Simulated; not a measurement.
PBE against PBE0 for GeCl(OH)3, multiplicity 1. Each level is taken at its own relaxed geometries (where no basis is named, def2-TZVP; DFT functionals carry a dispersion term only where D3 is named).

The structure compared is the lowest at PBE0 among those that both levels reach and that pass the checks made (modes over 15 cm⁻¹, clear bonding, no singlet with degenerate open orbitals and, where defined, T1 under 0.022 for singlets or 0.03 for open shells and <S²> within 0.1 of the pure value). Its geometry at PBE0:

```xyz
8

Ge     0.0904    -0.1792    -0.1314
O      1.3633    -0.6282     0.9795
H      1.7926     0.1474     1.3528
O      0.4933     1.3993    -0.7720
H     -0.2830     1.8762    -1.0788
O     -1.5007    -0.0294     0.5970
H     -1.9701    -0.8659     0.6526
Cl     0.0141    -1.7204    -1.6000
```
Charge 0, spin multiplicity 1.

| quantity | PBE | PBE0 | PBE − PBE0 |
|---|---|---|---|
| mean Cl–Ge bond (Å) | 2.154 | 2.130 | +0.024 |
| mean O–Ge bond (Å) | 1.778 | 1.752 | +0.026 |
| mean O–H bond (Å) | 0.974 | 0.961 | +0.012 |
| highest mode (cm⁻¹) | 3719 | 3891 | -172 |
| harmonic zero-point energy (kcal/mol) | 25.76 | 26.85 | -1.09 |

The ab initio and DFT runs are restricted. Only some starts were tried; other isomers or loose complexes may lie lower. Modes are matched by rank, not by symmetry. 

PBE0 is itself an approximate functional, so these are differences between two approximations. Differences are taken before rounding.
Bonds are judged by distance (1.2 times the sum of covalent radii, 1.32 for bridging hydrogen, 1.5 where pieces are held stiffly; atoms across a flat four-ring of two O, N, S or halogen bridges, and doubly bridged s-block atoms, are not joined).
